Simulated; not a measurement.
Basis sets compared for cis-WO2(fmdMe)2 (C₆H₁₄N₄O₂W). Charge 0, multiplicity 1. Geometry PBE-D4/def2-SVP. The program on 2 threads of AMD EPYC 7R13 on a shared host and a share (18 GiB) of an NVIDIA H100 80GB HBM3; times are rough, and most runs start from earlier orbitals.

```xyz
27

W     0.701    0.543    1.122
O     0.112    1.738    2.234
O     2.307    0.137    1.638
N    -0.906    1.095   -0.544
C    -2.265    0.993   -0.987
C     0.061    1.635   -1.234
N     1.262    1.563   -0.618
C     2.495    2.087   -1.155
H    -2.574   -0.073   -1.072
H    -2.427    1.475   -1.979
H    -2.956    1.468   -0.257
H    -0.055    2.104   -2.240
H     2.795    3.031   -0.650
H     2.397    2.294   -2.243
H     3.319    1.359   -1.012
N    -0.548   -1.011    1.759
C    -1.405   -1.245    2.897
C    -0.372   -1.876    0.737
N     0.460   -1.441   -0.169
C     0.786   -2.137   -1.379
H    -0.820   -1.504    3.807
H    -2.114   -2.077    2.695
H    -1.994   -0.335    3.131
H    -0.911   -2.852    0.695
H     0.482   -1.544   -2.271
H     0.287   -3.131   -1.445
H     1.883   -2.297   -1.461
```

In the def2 sets W takes a core potential; there is no spin–orbit coupling. Single mean-field runs in def2-TZVP are fitted with def2-universal-jkfit.

```csv
level,functions,energy (Eh),HOMO (eV),LUMO (eV),wall time
PBE-D4/def2-SVP,270,-672.6979,-5.14,-2.11,9.5 s
PBE0-D4/def2-SVP,270,-672.6439,-6.34,-1.28,11 s
```

Problem. Estimate the rows for PBE-D4/def2-TZVP, PBE0-D4/def2-TZVP (with forces).

Solution. 
```csv
level,functions,energy (Eh),HOMO (eV),LUMO (eV),wall time
PBE-D4/def2-TZVP,496,-673.3898,-5.24,-2.23,8.5 s
PBE0-D4/def2-TZVP (with forces),496,-673.3325,-6.40,-1.37,12 s
```
